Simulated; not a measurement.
The numbers below are computed, except where a source is named.
All-electron atom: Ra82+ in [He] 2s2 2p2 (the NIST ground configuration). Level of theory: Dirac Kohn-Sham, exchange-only PBE, spin-unpolarised, spherical densities, finite nucleus; open shells fill j = l - 1/2 first; Fermi nuclear charge, rms radius 5.7211 fm (a radial shooting solver on a logarithmic mesh with Libxc functionals).

Unscreened Slater integrals over Kohn-Sham orbitals (hartree). Large and small components are both included. Empty in this configuration: 2p3/2.

F0(2p1/2,2p1/2): 19.288
F0(2p1/2,2s1/2): 16.889
G1(2p1/2,2s1/2): 8.3596
F0(2p1/2,1s1/2): 26.978
G1(2p1/2,1s1/2): 4.4393
F0(2p1/2,2p3/2): 17.418
G2(2p1/2,2p3/2): 7.3001
F0(2s1/2,2s1/2): 15.481
F0(2s1/2,1s1/2): 22.663
G0(2s1/2,1s1/2): 2.9764
F0(2s1/2,2p3/2): 15.633
G1(2s1/2,2p3/2): 8.8061
F0(1s1/2,1s1/2): 65.898
F0(1s1/2,2p3/2): 21.867
G1(1s1/2,2p3/2): 3.6800
F0(2p3/2,2p3/2): 16.088
F2(2p3/2,2p3/2): 7.6752

Run time: the calculation behind this took 0.02 s of wall time on one thread (processor not recorded).
